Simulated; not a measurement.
Values are calculated unless marked as measured or tabulated.
Neutral darmstadtium, 110 electrons, occupied as [Hg] 5f14 6p5 6d9 7s1 7d1 (a chosen configuration; the ground configuration is not known). Level of theory: Dirac Kohn-Sham, BLYP, spin-unpolarised, spherical densities, point nucleus; open shells fill j = l - 1/2 first (a radial shooting solver on a logarithmic mesh with Libxc functionals).

X-ray form factor f0, the Fourier transform of the density (f0(0) = 110):

| sin(theta)/lambda (1/angstrom) | f0 (electrons) |
|---|---|
| 0.05 | 107.818 |
| 0.1 | 104.291 |
| 0.15 | 99.554 |
| 0.2 | 94.290 |
| 0.25 | 89.051 |
| 0.3 | 84.090 |
| 0.4 | 75.242 |
| 0.5 | 67.711 |
| 0.6 | 61.282 |
| 0.8 | 51.114 |
| 1 | 43.728 |
| 1.25 | 37.089 |
| 1.5 | 32.079 |
| 2 | 24.267 |

Time and hardware: the calculation behind this took 0.37 s of wall time on one thread (processor not recorded).
